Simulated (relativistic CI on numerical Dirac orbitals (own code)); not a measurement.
These numbers are calculated, not measured: Dirac-Coulomb-Breit CI, orbitals from a KLI potential per configuration, model QED (radiative potential, 1s self-energy scaled to tabulated hydrogen-like ionisation energies up to Z = 110 and extrapolated), unscaled Slater integrals (own radial code, finite nucleus).

The strongest absorption lines from the ground level of an ion, among the configurations computed and to levels below about 1440 eV (vacuum wavelength in nm, gf): 1.0352 (0.53), 1.0388 (0.34), 1.0415 (0.13), 1.0507 (0.083), 1.0509 (0.071), 1.0540 (0.12), 2.4597 (2.4), 9.9264 (0.3).

Problem. Which ion is it?
A. Ts56+
B. Ts58+
C. Cn51+
D. Ts54+

Solution. A. Ts56+ has 61 electrons and the ground level 4d10 4f14 5s 2S_1/2; the strongest line goes to 4d10 4f14 5p 2P°_3/2. The pattern of lines fixes the number of electrons, and along that sequence the line energies rise steadily with the charge (about as its square where n changes within one kind of shell, about linearly where n is kept but much faster in heavy ions where fine structure, which grows about as Z⁴, sets the gap, and irregularly where shells cross), which fixes Z. Configurations outside the model, such as inner-shell arrays, can give stronger lines. At this charge energies of transitions that change n are usually good to better than 1 %, and those within a shell (Δn = 0) to a few per cent.

LS names give the leading component of a level, which can be under half, so a name can repeat, a term be missing and a line seem to break the LS rules.

Time and hardware: the calculation behind this took 1.3 s on one thread (processor not recorded).
